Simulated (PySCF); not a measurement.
Gas-phase reaction: 2 CF₃Br = Br₂ + 2 CF₃

Energies from PySCF (xtb for GFN2), thermal terms from the rigid-rotor harmonic-oscillator model, ideal gas at 1 bar. † marks an energy on the PBE0/def2-TZVP geometry and frequencies; other levels use their own. Open shells (unrestricted): CF₃ (multiplicity 2); the rest are closed-shell singlets. GFN2 has no spin-polarisation term. Br: all electrons, no relativistic terms.

```csv
level,"ΔH°(298 K), kJ"
GFN2-xTB,___
PBE/def2-SVP,396
r2SCAN/def2-TZVP†,376
LDA/def2-TZVP†,___
ωB97X-V/def2-TZVP†,400
```

Question: Some entries are withheld; supply them.

Answer: 
- GFN2-xTB, ΔH°(298 K), kJ: 387
- LDA/def2-TZVP†, ΔH°(298 K), kJ: 459
